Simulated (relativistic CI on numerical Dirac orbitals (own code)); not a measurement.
## Line list: Electric-dipole lines, Ds XCIII

These numbers are calculated, not measured: Dirac-Coulomb-Breit CI, orbitals from a KLI potential per configuration, model QED, unscaled Slater integrals (own radial code, finite nucleus).

Configuration list (outside the closed core [Ne]): 3s2 3p6, 3s2 3p5 3d, 3s 3p6 3d, 3s2 3p5 4s, 3s2 3p5 4p, 3s2 3p5 4d, 3s2 3p5 4f, 3s 3p6 4s, 3s 3p6 4p, 3p6 3d 4p, 3s2 3p5 5s, 3s 3p6 4d, 3s 3p6 4f, 3s2 3p5 5p, 3s2 3p5 5d, 3s2 3p5 5f, 3s2 3p5 5g, 3s2 3p5 6s, 3s2 3p5 6p, 3s 3p6 5s, 3s2 3p5 6d, 3s 3p6 5p, 3p6 3d2, 3p5 3d3, 3p5 3d2 4s, 3p5 3d2 4p, 3p5 3d2 4d, 3p5 3d2 4f, 3p6 3d 4s, 3p5 3d 4s2, 3p5 3d 4s 4p, 3p5 3d 4s 4d, 3p5 3d 4s 4f. Double excitations out of closed p, d and f shells are left out; levels of such configurations are missing from the list, as are those of other unlisted configurations, and high levels can miss mixing partners. These lack a partner that the ground configuration has and come out too high: 3s2 3p5 5s, 3s2 3p5 5p, 3s2 3p5 5d, 3s2 3p5 5f, 3s2 3p5 5g.

| λ vac (nm) | Lower | Upper | A (s⁻¹) | gf | Branching (%) |
| --- | --- | --- | --- | --- | --- |
| 0.17397 | 3s2 3p6 1S_0 [1] | 3s2 3p5 4d 1P°_1 [34] | 1.17e+15 | 1.59e+00 | 99.8 |
| 0.18037 | 3s2 3p5 3d 3F°_2 [10] | 3s2 3p5 4f 3G_3 [151] | 1.19e+15 | 4.06e+00 | 93.8 |
| 0.18083 | 3s 3p6 3d 3D_2 [13] | 3s 3p6 4f 3F°_3 [182] | 1.18e+15 | 4.05e+00 | 77.4 |
| 0.18087 | 3s2 3p5 3d 3P°_1 [3] | 3s2 3p5 4f 3D_2 [38] | 7.38e+14 | 1.81e+00 | 57.4 |
| 0.18099 | 3s2 3p5 3d 3D°_2 [5] | 3s2 3p5 4f 3F_3 [39] | 9.47e+14 | 3.25e+00 | 74.6 |
| 0.18100 | 3s2 3p5 3d 3F°_3 [4] | 3s2 3p5 4f 3G_4 [37] | 1.18e+15 | 5.22e+00 | 93.7 |
| 0.19192 | 3s2 3p5 3d 3P°_2 [14] | 3s2 3p5 4f 3D_3 [159] | 1.07e+15 | 4.12e+00 | 91.3 |
| 0.19200 | 3s 3p6 3d 3D_3 [16] | 3s 3p6 4f 3F°_4 [183] | 1.18e+15 | 5.89e+00 | 82.1 |
| 0.19228 | 3s2 3p5 3d 3F°_4 [6] | 3s2 3p5 4f 3G_5 [40] | 1.18e+15 | 7.21e+00 | 100.0 |
| 0.19232 | 3s2 3p5 3d 1D°_2 [7] | 3s2 3p5 4f 1F_3 [41] | 9.82e+14 | 3.81e+00 | 81.7 |
| 0.19252 | 3s 3p6 3d 1D_2 [17] | 3s 3p6 4f 1F°_3 [184] | 1.13e+15 | 4.39e+00 | 78.1 |
| 0.19262 | 3s2 3p5 3d 3D°_3 [8] | 3s2 3p5 4f 3F_4 [42] | 1.06e+15 | 5.29e+00 | 89.2 |
| 0.19391 | 3s2 3p5 3d 1P°_1 [9] | 3s2 3p5 4f 1D_2 [43] | 9.51e+14 | 2.68e+00 | 80.5 |
| 0.40515 | 3s2 3p5 3d 3F°_3 [4] | 3s 3p6 3d 3D_2 [13] | 1.66e+14 | 2.04e+00 | 70.3 |
| 0.40538 | 3s2 3p5 3d 3F°_4 [6] | 3s 3p6 3d 3D_3 [16] | 1.52e+14 | 2.62e+00 | 64.9 |
| 0.44050 | 3s2 3p5 4f 3G_4 [37] | 3s2 3p5 5g 3H°_5 [171] | 3.27e+14 | 1.04e+01 | 93.9 |
| 0.44114 | 3s2 3p5 4f 3F_3 [39] | 3s2 3p5 5g 3G°_4 [173] | 2.91e+14 | 7.63e+00 | 83.8 |
| 0.44877 | 3s2 3p5 4f 3G_5 [40] | 3s2 3p5 5g 3H°_6 [174] | 3.31e+14 | 1.30e+01 | 97.4 |
| 0.44971 | 3s2 3p5 4f 1F_3 [41] | 3s2 3p5 5g 1G°_4 [176] | 2.88e+14 | 7.85e+00 | 87.2 |
| 0.45057 | 3s2 3p5 4f 3F_4 [42] | 3s2 3p5 5g 3G°_5 [178] | 3.06e+14 | 1.03e+01 | 90.7 |

Terms are leading LS components. Brackets give the number of a level in order of energy, since labels repeat. The list gives strong lines, with weight on those to low levels, without lines whose two gauges differ by over a factor of 2.5, among the lowest 400 of 2050 levels, so that lines to higher ones, which can be the strongest, are missing. Levels whose partners in the same complex of configurations lie outside the list can be far off, and so can their lines. Rates are taken at the computed energies, electric ones in the length gauge.

At this charge energies of transitions that change n are usually good to better than 1 %, and those within a shell (Δn = 0) to a few per cent.

From the table, what is the radiative lifetime of 3s2 3p5 4d 1P°_1?

The listed rates from this level add up to about 1.17e+15 s⁻¹, 100 % of its decay; with all channels τ = 8.54e-16 s.

LS names give the leading component of a level, which can be under half, so a name can repeat, a term be missing and a line seem to break the LS rules.

The calculation behind this needed 5 s of wall time on one thread of Arm Neoverse V1. The host was shared with other jobs, which can slow a run.
